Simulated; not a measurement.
Program: an electronic-structure code.

input.yaml

```yaml
crystal:
  periodic: [false, false, false]
  atoms:
    - { symbol: O, position_ang: [-1.443201, 1.04565, 0.380402] }
    - { symbol: Al, position_ang: [-0.181167, 0.006751, -0.0663] }
    - { symbol: O, position_ang: [1.400844, 0.005668, 0.551465] }
    - { symbol: S, position_ang: [-0.646319, -1.476045, -1.59022] }
    - { symbol: H, position_ang: [-1.473461, 1.763162, 1.016089] }
    - { symbol: H, position_ang: [1.795618, 0.570302, 1.219811] }
    - { symbol: H, position_ang: [0.609086, -1.983488, -1.556948] }
basis:
  gaussian: { orbitals: def2-SVP }
hamiltonian:
  xc: b3lyp
  dispersion: d4
md:
  timestep: 0.25
  n_steps: 25
  ensemble: nve
  temperature: 100000.0
  initial_velocities: maxwell_boltzmann
  seed: 653831
scf:
  lower_state_search: "off"
```

Launched with:

```bash
$ dft run input.yaml --threads 1 --pin off --max-ram 2048MiB --backend cpu --events-out ev --progress --plain --runs-dir out
```

What happens when this is run, and what is wrong with the input?

The starting temperature is far beyond what bonds survive. The program accepted the input, but its numbers aren't properties of this system. All steps were run.

```
md step     0: t =     0.00 fs  T = 100000.0 K  F+E_penalty+E_count = -21571.89119684 eV  E_kin = 64.629999 eV  conserved = -21507.26119738 eV  (14 SCF iters)
[... lines left out ...]
Total energy: -21552.54723457 eV, -792.0415020291 hartree
Atom 0 at    -1.444183     0.868597     0.380384 Å, force   -16.711321    16.074896     5.583102 eV/Å
Atom 1 at    -0.383318     0.102047    -0.000660 Å, force    20.810013   -16.181159    -7.110686 eV/Å
Atom 2 at     1.903732     0.535849     1.164560 Å, force    -2.156768    -0.509004    -1.415660 eV/Å
Atom 3 at    -0.831056    -1.647805    -1.910207 Å, force     1.114718    -2.082086     2.398964 eV/Å
Atom 4 at    -0.304333     1.879805    -0.244101 Å, force    -1.978810    -1.212884     1.431431 eV/Å
Atom 5 at     5.046203    -0.983696     0.983723 Å, force    -0.483580     0.197793    -0.029357 eV/Å
Atom 6 at    -0.490166    -3.238891    -1.371110 Å, force    -0.594251     3.712445    -0.857794 eV/Å
Dipole moment:    -0.017105    -0.060663    -0.134029 e Å
```

Timing: the B3LYP-D4/def2-SVP dynamics run behind this (7 atoms in its input) took 28 s of wall time on one thread of Intel Xeon 6975P-C (Granite Rapids). The host was shared with other jobs. The program was a development build.
